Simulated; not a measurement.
Harmonic frequencies (cm⁻¹) at PBE0-D4/def2-TZVP from the program: 45, 144, 156, 254, 331, 487, 597, 676, 716, 747, 752, 847, 885, 904, 941, 1009, 1047, 1255, 1275, 1310, 1449, 1451, 1785, 2197, 2207, 3052, 3086, 3137, 3141, 3223.

Each molecule was computed in one conformer, which needn't be the lowest.

Problem. Which molecule is it?
A. `C[SiH](C)C#N`
B. `CC[SiH2]C#N`
C. `C[SiH2]C1C=N1`
D. `CC([SiH3])=C=N`

Solution. C.

Wall times of runs on species here: PBE0-D4/def2-TZVP vibrational analysis (4 runs), 71 s to 2.6 min each. They ran on 4 threads (processor not recorded). Development build of the program.
